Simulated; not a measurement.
`BC([SiH3])Cl` and `BC([SiH3])OC` differ in one atom or group.

PBE0-D4/def2-TZVP geometries, multiplicity 1. Each molecule was computed in one conformer, which needn't be the lowest.

| property | `BC([SiH3])Cl` |
| --- | --- |
| size of the dipole moment (B3LYP/def2-TZVPP) / D | 1.52 |
| HOMO energy (PBE0/def2-TZVPP) / eV | -8.04 |
| LUMO energy (PBE0/def2-TZVPP) / eV | -1.80 |
| size of the dipole moment (ωB97M-V/def2-TZVPP) / D | 1.52 |
| LUMO energy (B3LYP/def2-TZVPP) / eV | -2.01 |
| HOMO–LUMO gap (PBE/def2-TZVPP) / eV | 3.98 |

(1) Give the same properties after the change, and the shifts. (Estimate.)

## Answers

(1) The program gave:
| property | `BC([SiH3])OC` | shift |
| --- | --- | --- |
| size of the dipole moment (B3LYP/def2-TZVPP) / D | 1.96 | 0.44 |
| HOMO energy (PBE0/def2-TZVPP) / eV | -7.12 | 0.92 |
| LUMO energy (PBE0/def2-TZVPP) / eV | -1.02 | 0.78 |
| size of the dipole moment (ωB97M-V/def2-TZVPP) / D | 1.95 | 0.43 |
| LUMO energy (B3LYP/def2-TZVPP) / eV | -1.21 | 0.80 |
| HOMO–LUMO gap (PBE/def2-TZVPP) / eV | 3.85 | -0.13 |

With PBE0 the HOMO rises by 0.92 eV and the LUMO rises by 0.78 eV, so the gap narrows by about 0.14 eV. PBE moves the HOMO by 0.93 eV and ωB97M-V by 0.93 eV. Dipoles are sizes alone; their direction can turn.

B3LYP here is the variant with VWN-RPA as its local correlation; programs differ in this.

Positive LUMOs are unbound, so they and the gaps depend on the basis.

Wall times of runs on species here (10 to 14 atoms): PBE0-D4/def2-TZVPP single point (2 runs), 3.9 to 7.5 s each on 2 to 4 threads; B97M-V/def2-TZVPP single point, 19 s on 2 threads; PBE0-D4/def2-TZVP relaxation (2 runs), 51 to 69 s each on 2 to 4 threads; PBE0-D4/def2-TZVP vibrational analysis, 4.4 min on 2 threads. They ran on Arm Neoverse V1 or Intel Xeon Platinum 8259CL. The hosts were shared, so the times are rough. The program was a development build.
